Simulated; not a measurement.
The numbers below are computed, except where a source is named.
Species: Eu3+. Configuration: [Xe] 4f6.

Code: a radial shooting solver on a logarithmic mesh with Libxc functionals. Model: Dirac Kohn-Sham, XLYP, spin-unpolarised, spherical densities, finite nucleus; open shells fill j = l - 1/2 first; Fermi nuclear charge, rms radius 5.1115 fm.

Energy parts (eV):
| part | energy |
|---|---|
| total | -295284.51 |
| kinetic | 321057.19 |
| electron-nucleus | -722702.61 |
| Hartree | 112994.91 |
| exchange-correlation | -6634.00 |

Orbitals (lengths in bohr, moments of r in powers of bohr; <r^-3> diverges for s and p1/2; r(max) is where P^2 peaks; r(90%) holds 90 % of the orbital's charge):
orbital	occ.	eigenvalue (eV)	<r^-3>	r(max)	r(90%)	small-component weight
1s1/2	2	-48353.33	-	0.01420	0.0403	5.50e-02
2s1/2	2	-7962.597	-	0.08072	0.147	1.21e-02
2p1/2	2	-7556.516	-	0.06106	0.130	1.22e-02
2p3/2	4	-6908.216	9389	0.06679	0.139	1.13e-02
3s1/2	2	-1776.839	-	0.2291	0.366	3.81e-03
3p1/2	2	-1601.308	-	0.2162	0.359	3.76e-03
3p3/2	4	-1469.198	1975	0.2284	0.377	3.52e-03
3d3/2	4	-1165.114	330.6	0.1818	0.349	3.40e-03
3d5/2	6	-1136.371	295.1	0.1852	0.354	3.33e-03
4s1/2	2	-377.7750	-	0.5275	0.812	1.21e-03
4p1/2	2	-309.9237	-	0.5324	0.842	1.13e-03
4p3/2	4	-280.6387	438.7	0.5583	0.884	1.05e-03
4d3/2	4	-168.8314	62.16	0.5677	0.970	8.88e-04
4d5/2	6	-163.5580	54.74	0.5761	0.986	8.66e-04
4f5/2	6	-33.0885	7.584	0.5829	1.49	5.08e-04
4f7/2	0	-32.4121	7.326	0.5877	1.51	4.99e-04
5s1/2	2	-72.5440	-	1.220	1.94	2.65e-04
5p1/2	2	-53.6425	-	1.325	2.19	2.14e-04
5p3/2	4	-49.4284	62.55	1.397	2.31	1.93e-04

The highest occupied level is 4f5/2 at -33.088 eV. For comparison, the ionisation energy in NIST's Atomic Spectra Database is 42.9 eV (semi-empirical). In exact Kohn-Sham theory the highest level is minus the ionisation energy, but local and semilocal functionals leave it too shallow, through self-interaction and a potential that decays too fast; potentials with the right tail come closer. The density falls to 0.001 e/bohr^3 at r = 3.30 bohr. The electron density at the nucleus is 5.795e+05 e/bohr^3.

Beside tabulated values, note that spin-unpolarised runs miss the spin-polarisation part of the exchange energy of open shells.

The calculation behind this needed 0.14 s on one thread of Arm Neoverse V2. The host was shared, so the time is rough.
